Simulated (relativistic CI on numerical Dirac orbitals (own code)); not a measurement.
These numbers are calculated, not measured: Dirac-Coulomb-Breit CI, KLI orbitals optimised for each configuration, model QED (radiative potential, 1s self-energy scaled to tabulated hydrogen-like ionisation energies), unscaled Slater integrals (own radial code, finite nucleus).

The strongest absorption lines from the ground level of an ion, among the configurations computed and to levels below about 1330 eV (vacuum wavelength in Å, gf): 17.554 (0.00071), 24.415 (2), 28.756 (0.67).

Task: Which ion is it?
A. Fm68+
B. Hg48+
C. Th60+
D. Th58+

Result: D. Th58+ has 32 electrons and the ground level 4s²4p² ³P0; the strongest line goes to 4s²4p4d ³D°1. The pattern of lines fixes the number of electrons, and along that sequence the line energies rise steadily with the charge (about as its square where n changes within one kind of shell, about linearly where n is kept but much faster in heavy ions where fine structure, which grows about as Z⁴, sets the gap, and irregularly where shells cross), which fixes Z. Configurations outside the model, such as inner-shell arrays, can give stronger lines. At this charge energies of transitions that change n are usually good to better than 1 %, and those within a shell (Δn = 0) to a few per cent.

LS names give the leading component of a level, which can be under half, so a name can repeat, a term be missing and a line seem to break the LS rules.

The run behind this took 1.5 s on one thread (processor not recorded).
